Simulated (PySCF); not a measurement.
iridium atom (Ir), quartet (core potentials on Ir).

PySCF was given this input:
```python
from pyscf import gto, scf, dft, solvent

mol = gto.M(
    atom='''
Ir    0.00000000    0.00000000    0.00000000
''',
    basis='def2-tzvp',
    ecp={'Ir': 'def2-tzvp'},
    spin=3,
    verbose=4,
)

mf = dft.UKS(mol)
mf.xc = 'b3lyp'
mf.kernel()
```

Question: Give the <S^2> at the level B3LYP/def2-TZVP in PySCF.

Answer: 3.751

Question: Estimate the HOMO energy that B3LYP/def2-TZVP returns for this input.

Answer: -5.87 eV

Question: Give the total energy at the level B3LYP/def2-TZVP.

Answer: -104.277944 Ha

Question: Estimate the number of basis functions that B3LYP/def2-TZVP returns for this input.

Answer: 40

These values belong to the state on which the SCF converged, which isn't shown to be the lowest. Its orbital levels are those of a 5d8 6s1 configuration, whereas the free atom's ground state is 5d7 6s2.
